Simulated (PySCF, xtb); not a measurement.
C3H7BO2, SMILES OCB1CCO1.

Geometry optimised at B3LYP-D3(BJ)/def2-SVP. This is a generated structure with no PubChem entry under its InChIKey; it may be hypothetical. The values are those of a single conformer.

The numbers are results of PySCF with C-PCM-PBE0/def2-SVP, not measurements.

The values are the electrostatic part of the solvation free energy, E(continuum) − E(gas) at the gas-phase geometry, in a cavity of scaled van der Waals radii (PySCF's table); cavitation and dispersion terms are not included. In vacuum the orbital gap is 7.61 eV. The dipole moment in vacuum is 2.99 D.

Computed values in water (ε = 78.36), tetrahydrofuran (ε = 7.43), chlorobenzene (ε = 5.70):
```
solvent              ε  ΔG(elec) (kcal/mol)  dipole (D)  gap (eV)
---------------  -----  -------------------  ----------  --------
water            78.36                 -5.5        3.60      7.92
tetrahydrofuran   7.43                 -4.7        3.51      7.87
chlorobenzene     5.70                 -4.5        3.48      7.86
```

For comparison, GFN2-xTB/ALPB(water) (xtb, at the GFN2-xTB geometry, all terms of that model) gives -4.2 kcal/mol.
